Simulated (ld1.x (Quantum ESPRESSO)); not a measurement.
Transferability test, ultrasoft potential for rhenium (Re)

Re, ultrasoft, made with ld1.x (Quantum ESPRESSO) 7.5 (PBE, scalar-relativistic). Core [Kr] 4d10 4f14, reference 5s2 5p6 5d5 6s1.75 6p0.25. Waves: 5s (bound): rcut 1.45, rcutus 1.95 bohr; 6s (bound): rcut 1.45, rcutus 1.95 bohr; 5p (bound): rcut 2.00, rcutus 2.25 bohr; 6p (bound): rcut 2.00, rcutus 2.25 bohr; 5d (bound): rcut 2.10, rcutus 2.55 bohr; 5d channel at -0.1 Ry: rcut 2.10, rcutus 2.55 bohr. Local part: all-electron potential smoothed inside 1.95 bohr (lloc = -1). Core correction: Bessel-smoothed model core, default radius (core density twice the valence density). Augmentation charge: PSQ, inside the norm-conserving radii.

Energies are relative to the spin-unpolarised reference configuration 5s2 5p6 5d5 6s1.75 6p0.25; without spin polarisation the order of configurations can differ from experiment. Not all tests gave a result: test run stopped at test 6 of 7 (negative rho). The frozen-core shift is the all-electron ΔE with the core orbitals held at their reference shape minus the fully relaxed ΔE.

Its overlap operator is not positive definite in a basis up to 400 Ry (lowest eigenvalue p -2.47), so the file is unfit for use: the generalised eigenproblem breaks down once the basis is large enough, and its test numbers describe a broken file.

```csv
valence configuration,charge,ΔE all-electron (eV),error AE − PS (meV),frozen-core shift (meV)
5s2 5p6 5d5 6s2 6p0,0,-1.164,-2.4,-0.3
5s2 5p6 5d5 6s1 6p0,+1,8.084,-6.4,+3.0
5s2 5p6 5d5 6s0 6p0,+2,24.405,-19,+8.3
5s2 5p6 5d6 6s0 6p0,+1,8.232,-18,+11
5s2 5p6 5d6 6s1 6p0,0,-0.221,-5.9,+6.7
```

Levels in the configuration 5s2 5p6 5d5 6s2 6p0:

| level | all-electron (eV) | pseudo (eV) |
| --- | --- | --- |
| 5s | -85.251 | -85.215 |
| 5p | -47.010 | -46.973 |
| 5d | -5.367 | -5.373 |
| 6s | -5.943 | -5.942 |

A variational frozen-core shift is positive and of second order in the change. This column holds negative values, so the frozen-core run of ld1.x carries numerical noise or an error of first order here, and the column gives no more than the rough size of the effect.

The ghost test of this file was not conclusive.

The run behind this took 3.2 s of wall time on one thread (processor not recorded).
